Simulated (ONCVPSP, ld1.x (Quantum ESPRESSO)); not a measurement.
**Hardness and transferability of assorted potentials**

Generated with ld1.x 7.5 (TM, RRKJ, ultrasoft, PAW), atompaw 4.2 or ONCVPSP 4.0.1. The cutoff is in Ry: for ld1.x and atompaw files where the sum of valence levels is converged to 10 mRy in a Bessel basis, for ONCV files where the hardest occupied wave has 1 mHa per electron of residual kinetic energy. The error is the largest all-electron minus pseudo excitation energy over each file’s own test configurations (ionisations up to +4, promotions, holes and added fractions of an electron), all of which were solved. The labels leave out finer settings (local radius, basis sizes, second energies), which also bear on the numbers. Spin-polarised tests are not counted. The rows are a selection from randomly drawn settings: files with unsolved tests, undetermined cutoffs or missed reference levels are left out.

A true bound ghost makes a file unfit for plane-wave use even where its test errors are small: the radial tests pick states by their node count and pass the ghost by.

| element | potential | cutoff (Ry) | largest error (meV) | bound ghosts |
| --- | --- | --- | --- | --- |
| Al | ultrasoft, LDA (PZ), scalar-relativistic, rc 1.65/3.05/2.80 (spd), local smoothed, core correction yes, reference 3s2 3p0.5 | 12 | +40 | none |
| Ge | PAW, PBE, scalar-relativistic, rc 2.10/2.20/2.10 (spd), local d, core correction yes, reference 4s2 4p2 | 8 | -331 | none |
| Cd | ONCV, LDA (Perdew-Zunger), scalar-relativistic, rc 1.70/1.75/1.10 (spd), local smoothed, core correction no, reference 4s2 4p6 4d10 5s1 5p1, qcut 5.7/7.3/8.1, projectors 2/2/2 | 88 | -5.0 | none |
| Hf | TM semilocal, PBE, scalar-relativistic, rc 2.85/2.05/2.95 (spd), local p, core correction yes, reference 5p6 5d2 6s1 6p0 | 21 | +110 | none |
| Pb | TM, PBE, scalar-relativistic, rc 1.60/2.05/1.20 (spd), local s, core correction no, reference 5d10 6s2 6p1 | 90 | -140 | none |
| Ac | ONCV, LDA (Perdew-Wang 92), scalar-relativistic, rc 2.70/3.20/4.00/3.65 (spdf), local smoothed, core correction no, reference 6s2 6p6 6d1 7s1.75 7p0.25, qcut 5.4/4.1/3.3/2.6, projectors 2/2/2/2 | 17 | -82 | none |
| U | ONCV, LDA (Perdew-Zunger), scalar-relativistic, rc 1.85/3.35/3.25/1.85 (spdf), local f, core correction no, reference 5f3 6s2 6p6 6d1 7s1.75 7p0.25, qcut 5.5/4.5/4.8/9, projectors 3/3/2/0 | 65 | -81 | s |
| Cf | ONCV, LDA (Perdew-Wang 92), scalar-relativistic, rc 2.25/1.65/1.95/1.40 (spdf), local smoothed, core correction no, reference 5f10 6s2 6p6 7s2, qcut 6.7/4.2/4.2/13, projectors 3/3/1/2 | 122 | -42 | s, d |

(1) Fill in the row for Hf: ONCV, PBE, scalar-relativistic, rc 1.95/2.15/1.95 (spd), local d, core correction no, reference 5s2 5p6 5d2 6s1, qcut 7.2/7.7/8.3, projectors 2/3/0.

(2) Fill in the row for At: TM semilocal, PBE, scalar-relativistic, rc 1.75/1.70/1.40 (spd), local s, core correction yes, reference 5d10 6s2 6p5.

Results:

(1) cutoff 32 Ry, largest error +8.3 meV, bound ghosts: none.

(2) cutoff 70 Ry, largest error +23 meV, bound ghosts: none.

Timing: 10 timed runs behind this took 2.3 to 12 s of wall time each (median 4 s), on one thread (processor not recorded).
